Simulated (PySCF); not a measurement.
## Computed properties of 4,5-dihydro-1,3-oxazol-2-ylsilane (C3H7NOSi), SMILES [SiH3]C1=NCCO1

4,5-dihydro-1,3-oxazol-2-ylsilane (C3H7NOSi), SMILES O1C([SiH3])=NCC1. Geometry optimised at r2SCAN-D4/def2-SVP. Other conformers were not sampled. All values are computed for the isolated molecule unless a solvent is named; none is compared with measurement here.

**Structure.** The optimised structure has Cs symmetry. All 33 harmonic modes at r2SCAN-D4/def2-SVP (PySCF) are real, so it is a minimum. With heavy atoms numbered as in [SiH3:1][C:2]1=[N:3][CH2:4][CH2:5][O:6]1, the shortest bond between them is C2–N3 at 1.277 Å and the longest Si1–C2 at 1.893 Å.

**Vibrations.** The strongest infrared lines (harmonic, unscaled, degenerate partners summed) lie at 897 cm⁻¹ (235 km/mol, H 77 %), 1165 cm⁻¹ (99 km/mol, C 74 %, H 12 %, O 10 %), 2240 cm⁻¹ (96 km/mol, H 96 %). The softest mode is at 70 cm⁻¹ and the zero-point energy is 60.1 kcal/mol.

**Electronic structure.** r2SCAN/def2-TZVP (PySCF) places the frontier levels at -6.20 and -1.12 eV, a gap of 5.08 eV, and gives a dipole moment of 1.65 D and a mean polarisability of 72.0 bohr³. PBE/def2-TZVP (PySCF) at the same geometry gives -5.96 and -1.30 eV, so its gap is 0.42 eV narrower. An orbital gap is neither the optical nor the fundamental gap.

**Excitations.** TDA-ωB97X/def2-SVPD (PySCF) has S1 at 6.17 eV (201 nm, f = 0.009, weak); the most intense of the 10 singlets computed lies at 6.81 eV (f = 0.18). T1 (TDA) is at 4.44 eV, 1.73 eV under S1. TDA-PBE/def2-SVPD (PySCF) puts S1 at 5.54 eV. No vertical singlet excitation falls in the visible range (under 3.1 eV).

**NMR.** GIAO shifts at PBE0/pcSseg-1 (PySCF) (non-relativistic, atoms alike by connectivity averaged): ¹³C from 61.2 to 175.6 ppm against TMS; ¹H from 4.2 to 4.4 ppm against TMS; ²⁹Si at -78.1 ppm against TMS.

**Solvation.** SMD-M06-2X/def2-SVP (PySCF) gives -4.4 kcal/mol in water, -4.8 kcal/mol in acetone, -4.0 kcal/mol in ethylethanoate (1 M in both phases, gas-phase geometry).
